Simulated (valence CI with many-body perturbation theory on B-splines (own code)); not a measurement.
# Questions on Cm²³⁺

Method: relativistic CI+MBPT: five valence electrons over a frozen Dirac-Fock core [Xe] 4f14, a basis of 7 s, 7 p, 8 d, 6 f, 4 g, 1 h functions for each j, with the one-electron correlation potential Σ1 (screened to all orders), the two-electron term Σ2, the three-electron term Σ3, Breit, model QED; selected single and double excitations, second order for the rest, scaled by the run's own slope (own B-spline code, finite nucleus).

No measured levels were compared; by estimate terms of the open shell hold to 2 to 4 % of their energy, and close levels can change places. Among the levels kept, up to 320 cm⁻¹ of a level comes from second order outside the variational space, and about a tenth of that is noise between levels of different J, which matters for small intervals. Only levels of the ground parity were solved; by the run's estimate the other parity begins above the list, which can be wrong where configurations are misplaced.

Levels are named by their leading jj configuration (3d3/2^4 stands for four electrons in 3d with j = 3/2), which in mixed levels can hold well under half, so a name can repeat and another be missing.

Rates and lifetimes use the calculated energies. Strong lines usually hold to 10 to 20 %, long lifetimes can be off by a factor of two.

(1) What is the ground level?

(2) How well does LS coupling describe the low levels?

(3) What is the ionisation energy?

Answers

(1) (5d3/2^4 5d5/2) J=5/2, composition 26 % 5d⁵ ⁴P + 23 % 5d⁵ ²D + 16 % 5d⁵ ²F, g = 1.319.

(2) Among the lowest 20 levels the leading LS term, summed over configurations, holds 48 % on average. For single configurations the figures are 48 % in LS and 96 % in jj coupling. Terms mix most in the J = 5/2 level at 0 cm⁻¹, where the leading one holds 26 %.

(3) 612.16 eV; NIST lists 611 ± 4 eV (theoretical).

Run time: the run behind this needed 4.7 min on one thread of Intel Xeon Platinum 8259CL (Skylake/Cascade Lake). The host was shared, so the time is rough.
